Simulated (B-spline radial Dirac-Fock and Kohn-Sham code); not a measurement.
**Scattering functions of Am⁵²⁺**

System: americium as Am⁵²⁺, configuration [Kr] 4d7.

The run's input, task.json:

```json
{"items": [{
  "Z": 95,
  "q": 52,
  "cfg": [[1, 0, 2], [2, 0, 2], [2, 1, 6], [3, 0, 2], [3, 1, 6], [3, 2, 10], [4, 0, 2], [4, 1, 6], [4, 2, 7]],
  "A": 243,
  "rrms": 5.9048,
  "do": ["scatter"],
  "s": [0.0, 0.05, 0.1, 0.15, 0.2, 0.25, 0.3, 0.35, 0.4, 0.45, 0.5, 0.6, 0.7, 0.8, 0.9, 1.0, 1.1, 1.2, 1.4, 1.6, 1.8, 2.0, 2.5, 3.0, 3.5, 4.0, 5.0, 6.0],
  "pz": [0, 0.1, 0.2, 0.3, 0.4, 0.5, 0.6, 0.8, 1.0, 1.2, 1.4, 1.6, 1.8, 2.0, 2.5, 3.0, 4.0, 5.0, 7.0, 10.0, 15.0, 20.0, 30.0, 40.0, 60.0, 100.0],
  "hv_scatter": [1000, 2000, 5000, 10000, 20000, 200000, 500000, 1000000]
}]}
```

Run with: `python xray_run.py task.json out`

These are calculated numbers from a radial B-spline solver; the model is Dirac-Fock densities. f₀ is the Fourier transform of the spherical electron density, S the Waller-Hartree incoherent function, and s = sin θ/λ.

```csv
s (Å⁻¹),f₀,S
0,43.000,0.000
0.05,42.965,0.030
0.1,42.859,0.119
0.15,42.684,0.267
0.2,42.441,0.471
0.25,42.132,0.730
0.3,41.760,1.039
0.35,41.326,1.395
0.4,40.835,1.794
0.45,40.291,2.232
0.5,39.696,2.704
0.6,38.375,3.733
0.7,36.909,4.842
0.8,35.337,5.998
0.9,33.697,7.174
1,32.026,8.345
1.1,30.359,9.496
1.2,28.726,10.618
1.4,25.652,12.751
1.6,22.943,14.736
1.8,20.652,16.582
2,18.768,18.295
2.5,15.423,21.988
3,13.129,24.865
3.5,11.182,27.129
4,9.427,29.003
5,6.793,32.006
6,5.386,34.282
```

f₀ starts at the number of electrons, 43, and has fallen to half at s ≈ 1.73 Å⁻¹. The sum of ⟨r²⟩ over the electrons is 1.915 bohr².
